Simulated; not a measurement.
Program: an electronic-structure code. Geometries: PBE0-D4/def2-TZVP. ΔE: electronic, gas phase. CCSD(T)/CBS is the MP2 limit (def2-TZVPP, def2-QZVPP) plus CCSD(T) − MP2 in def2-TZVPP, frozen cores. Functionals use def2-TZVPP. B3LYP here is the variant with VWN-RPA as its local correlation; programs differ in this. HSE06 is defined as in plane-wave codes. Scalar relativity is left out up to krypton. One conformer a species, not always the lowest.

`O[SiH2][SiH2]O` + `C#C[BH][ZnH]` → `O[SiH2][SiH2][ZnH]` + `C#CBO`  (redistribution)

| level | ΔE (kJ/mol) | difference from CCSD(T)/CBS |
| --- | --- | --- |
| PBE-D4 | -116.5 | -8.5 |
| B3LYP-D4 | -106.3 | 1.7 |
| HSE06-D4 | -116.1 | -8.1 |
| ωB97X-V | -106.0 | 2.0 |
| PBE | -116.9 | -8.9 |
| B3LYP | -107.1 | 0.9 |
| HSE06 | -116.2 | -8.2 |
| HF/def2-SVP | -127.4 | -19.4 |
| CCSD(T)/def2-TZVPP | -109.1 | -1.1 |
| SCS-MP2/def2-QZVPP | -103.6 | 4.4 |
| CCSD(T)/CBS | -108.0 | 0 |

Largest T1 diagnostic among the species: 0.016.

In def2-TZVPP, CCSD(T) changes the Hartree–Fock value by −7.0 kJ/mol (the triples alone add −1.4 kJ/mol) and MP2 changes it by −5.1 kJ/mol. At CCSD(T), def2-SVP lies −31.1 kJ/mol from the extrapolated value and def2-TZVPP −1.1 kJ/mol.

CCSD(T)/CBS has its own doubt, a few kJ/mol, so smaller differences from it don't rank the levels.

Wall times of runs on species here (7 to 10 atoms): PBE-D4/def2-TZVPP single point (4 runs), 1.6 to 4.3 s each; PBE0-D4/def2-TZVP vibrational analysis (4 runs), 57 s to 3 min each. They ran on 2 to 4 threads of Arm Neoverse V1 or Arm Neoverse V2 (where recorded). Some hosts were shared, so the times are rough. The program was a development build.
